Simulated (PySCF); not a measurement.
PySCF job for B(H)(Cl)2(NH3) (BCl2H4N), SMILES ClBCl.N (of its parts, which are bonded in the computed structure), neutral, multiplicity 1, B3LYP-D3(BJ)/def2-SVP. Coordinates come from a B3LYP-D3(BJ)/def2-SVP optimisation.

```python
import numpy as np
from pyscf import gto, scf, dft, df
from pyscf.hessian import thermo

mol = gto.M(
    atom='''
    B    -0.54914247    0.21091784   -0.00000000
    H    -1.74655749    0.37478015   -0.00000000
    Cl    0.07949185   -0.56768013    1.55516710
    Cl    0.07949185   -0.56768013   -1.55516710
    N     0.13144013    1.69170085   -0.00000000
    H     1.15253209    1.59566759   -0.00000000
    H    -0.14153297    2.21709084    0.83594652
    H    -0.14153297    2.21709084   -0.83594652
    ''',
    basis='def2-SVP',
    charge=0,
    spin=0,
    max_memory=1600,
    verbose=3,
)
mf = dft.RKS(mol, xc='b3lyp').density_fit(auxbasis='def2-universal-jkfit')
mf.disp = 'd3bj'
mf.grids.level = 3
mf.conv_tol = 1e-11
mf.max_cycle = 100
mf.kernel()

# [left out here: the lines that compute and print the analytic Hessian (its translational invariance restored by hand, since the grid's response is missing), thermochemistry and intensities]
```

Log of the run:

```
converged SCF energy = -1002.21247989404

WARN: DFTD3 does not support analytical Hessian, using finite difference


WARN: Mole.unit (angstrom) is changed to Bohr

Mode                                 0                   1                   2
Irrep
Freq [cm^-1]                      175.3548            234.9642            257.9432
Reduced mass [au]                   1.0237             12.4541              3.0830
Force const [Dyne/A]                0.0185              0.4051              0.1209
Char temp [K]                     252.2966            338.0612            371.1228
Normal mode                   x     y     z       x     y     z       x     y     z
       0   B                 0.00 -0.00 -0.00   -0.02  0.08 -0.00   -0.00 -0.00  0.06
       1   H                 0.00 -0.00 -0.01   -0.01  0.12 -0.00   -0.00 -0.00  0.08
       2  Cl                -0.01  0.00  0.00    0.01 -0.04 -0.10   -0.01 -0.06  0.03
       3  Cl                 0.01 -0.00  0.00    0.01 -0.04  0.10    0.01  0.06  0.03
       4   N                 0.00 -0.00 -0.01   -0.01  0.09  0.00    0.00 -0.00 -0.16
       5   H                 0.00 -0.00 -0.59   -0.01  0.11 -0.00   -0.00 -0.00 -0.24
       6   H                 0.44 -0.22  0.27   -0.02  0.09 -0.00    0.06  0.20 -0.26
       7   H                -0.44  0.22  0.27   -0.02  0.09  0.00   -0.06 -0.20 -0.26
Mode                                 3                   4                   5
Irrep
Freq [cm^-1]                      346.7967            598.9821            661.7556
Reduced mass [au]                   3.7177              3.4105              3.3834
Force const [Dyne/A]                0.2634              0.7209              0.8730
Char temp [K]                     498.9633            861.8018            952.1190
Normal mode                   x     y     z       x     y     z       x     y     z
       0   B                -0.13 -0.03 -0.00    0.18 -0.06 -0.00    0.00 -0.00  0.21
       1   H                -0.13 -0.06 -0.00    0.18 -0.03 -0.00    0.00 -0.00  0.20
       2  Cl                 0.02  0.04 -0.05   -0.03  0.03 -0.04   -0.02  0.03 -0.04
       3  Cl                 0.02  0.04  0.05   -0.03  0.03  0.04    0.02 -0.03 -0.04
       4   N                 0.01 -0.14  0.00    0.00 -0.09 -0.00    0.00  0.00  0.07
       5   H                -0.01 -0.39  0.00    0.03  0.25  0.00    0.00  0.00 -0.10
       6   H                 0.14 -0.08  0.01   -0.19 -0.18 -0.01    0.12  0.28 -0.07
       7   H                 0.14 -0.08 -0.01   -0.19 -0.18  0.01   -0.12 -0.28 -0.07
Mode                                 6                   7                   8
Irrep
Freq [cm^-1]                      711.8417            871.9754            899.8043
Reduced mass [au]                   3.9797              1.5253              1.3324
Force const [Dyne/A]                1.1882              0.6833              0.6356
Char temp [K]                    1024.1818           1254.5784           1294.6181
Normal mode                   x     y     z       x     y     z       x     y     z
       0   B                -0.02 -0.23 -0.00    0.14  0.07 -0.00   -0.00  0.00 -0.11
       1   H                -0.03 -0.33 -0.00    0.09 -0.44 -0.00    0.00  0.00 -0.51
       2  Cl                -0.01  0.01 -0.02   -0.01 -0.00 -0.01    0.01 -0.00  0.01
       3  Cl                -0.01  0.01  0.02   -0.01 -0.00  0.01   -0.01  0.00  0.01
       4   N                 0.05  0.11 -0.00   -0.08  0.01  0.00    0.00 -0.00  0.09
       5   H                 0.04  0.03 -0.00   -0.13 -0.51 -0.00    0.00  0.00 -0.18
       6   H                 0.12  0.14 -0.00    0.24  0.13  0.03    0.17  0.42 -0.12
       7   H                 0.12  0.14  0.00    0.24  0.13 -0.03   -0.17 -0.42 -0.12
Mode                                 9                  10                  11
Irrep
Freq [cm^-1]                     1085.0978           1113.2745           1326.2592
Reduced mass [au]                   1.3146              1.2549              1.2010
Force const [Dyne/A]                0.9120              0.9164              1.2447
Char temp [K]                    1561.2141           1601.7541           1908.1917
Normal mode                   x     y     z       x     y     z       x     y     z
       0   B                 0.00 -0.00 -0.14    0.05 -0.10  0.00    0.00  0.01  0.00
       1   H                 0.00  0.00  0.81    0.16  0.78 -0.00   -0.00 -0.01 -0.00
       2  Cl                -0.01  0.00  0.00    0.00  0.00 -0.00    0.00  0.00 -0.00
       3  Cl                 0.01 -0.00  0.00    0.00  0.00  0.00    0.00  0.00  0.00
       4   N                -0.00 -0.00  0.04   -0.07  0.02 -0.00   -0.04 -0.10 -0.00
       5   H                 0.00  0.00 -0.08   -0.10 -0.28 -0.00    0.03  0.52 -0.00
       6   H                 0.06  0.17 -0.05    0.14  0.09  0.02    0.29  0.40 -0.18
       7   H                -0.06 -0.17 -0.05    0.14  0.09 -0.02    0.29  0.40  0.18
Mode                                12                  13                  14
Irrep
Freq [cm^-1]                     1592.6259           1604.8208           2570.5327
Reduced mass [au]                   1.0505              1.0514              1.0926
Force const [Dyne/A]                1.5699              1.5955              4.2534
Char temp [K]                    2291.4341           2308.9798           3698.4242
Normal mode                   x     y     z       x     y     z       x     y     z
       0   B                 0.01 -0.00  0.00   -0.00 -0.00 -0.01   -0.09  0.01  0.00
       1   H                 0.01  0.00 -0.00   -0.00  0.00  0.01    0.95 -0.11 -0.00
       2  Cl                -0.00  0.00  0.00   -0.00 -0.00 -0.00    0.00  0.00 -0.00
       3  Cl                -0.00  0.00 -0.00    0.00  0.00 -0.00    0.00  0.00  0.00
       4   N                 0.05 -0.02 -0.00   -0.00  0.00 -0.06    0.00 -0.00  0.00
       5   H                 0.01 -0.35  0.00   -0.00  0.00  0.71   -0.01  0.01 -0.00
       6   H                -0.40  0.34 -0.37    0.46  0.07  0.06   -0.00 -0.00  0.00
       7   H                -0.40  0.34  0.37   -0.46 -0.07  0.06   -0.00 -0.00 -0.00
Mode                                15                  16                  17
Irrep
Freq [cm^-1]                     3422.9309           3536.3665           3550.6518
Reduced mass [au]                   1.0280              1.0927              1.0937
Force const [Dyne/A]                7.0967              8.0517              8.1242
Char temp [K]                    4924.8355           5088.0440           5108.5974
Normal mode                   x     y     z       x     y     z       x     y     z
       0   B                 0.00  0.00  0.00    0.00 -0.00  0.00    0.00 -0.00 -0.00
       1   H                -0.01 -0.00  0.00   -0.01  0.00 -0.00   -0.00  0.00  0.00
       2  Cl                 0.00 -0.00  0.00   -0.00  0.00 -0.00    0.00  0.00  0.00
       3  Cl                 0.00 -0.00 -0.00   -0.00  0.00  0.00   -0.00 -0.00  0.00
       4   N                 0.02  0.03 -0.00    0.07 -0.04  0.00    0.00 -0.00 -0.08
       5   H                -0.61  0.07 -0.00   -0.74  0.07  0.00   -0.00  0.00 -0.01
       6   H                 0.16 -0.27 -0.45   -0.11  0.21  0.35   -0.19  0.35  0.55
       7   H                 0.16 -0.27  0.45   -0.11  0.21 -0.35    0.19 -0.35  0.55
temperature 298.1500 [K]
pressure 101325.00 [Pa]
Rotational constants [GHz] 6.02934 2.78791 2.03526
Symmetry number 1
Zero-point energy (ZPE) 0.05596 [Eh]   146913.255 [J/mol]
                           tot       elec      trans        rot        vib
Entropy [J/mol/K]       313.750      0.000    166.149    111.477     36.125
Cv [J/mol/K]             73.395      0.000     12.472     12.472     48.452
Cp [J/mol/K]             81.710      0.000     20.786     12.472     48.452
Internal energy [J/mol]                      3718.434   3718.434 153547.522
Internal energy [Eh]   -1002.15116  -1002.21248
Enthalpy [J/mol]                             6197.391   3718.434 153547.522
Enthalpy [Eh]          -1002.15022
Gibbs free energy [J/mol]                  -43339.854 -29518.300 142776.874
Gibbs free energy [Eh] -1002.18585
static polarisability / bohr^3: [[33.616 -1.352 -0.   ]
 [-1.353 38.115  0.   ]
 [ 0.    -0.    45.713]]
largest difference of analytic and finite-field dipole derivatives / e: 0.0011743649409410306
mode   freq/cm-1   IR/(km/mol)   Raman/(A^4/amu)   depolarisation
   1      175.35         0.373             0.065            0.750
   2      234.96         2.875             3.022            0.625
   3      257.94        10.360             0.606            0.750
   4      346.80        13.973             0.828            0.626
   5      598.98         4.209             5.355            0.094
   6      661.76        80.115             4.611            0.750
   7      711.84        51.689             2.462            0.729
   8      871.98        26.148             3.304            0.550
   9      899.80        48.947             3.902            0.750
  10     1085.10       210.106             3.359            0.750
  11     1113.27       101.428             4.153            0.742
  12     1326.26       168.738             5.393            0.295
  13     1592.63        32.562             6.172            0.737
  14     1604.82        19.922             5.284            0.750
  15     2570.53       167.018           115.262            0.195
  16     3422.93        10.220           133.707            0.004
  17     3536.37        50.922            56.272            0.698
  18     3550.65        42.861            78.282            0.750
max |gradient| / (hartree/bohr): 4.05398573704738e-05
APT charges: [ 1.1261 -0.2594 -0.5303 -0.5303 -0.415   0.2071  0.2009  0.2009]
```

Self-consistency was reached.

Cost: about 110 core-seconds (a rough figure).
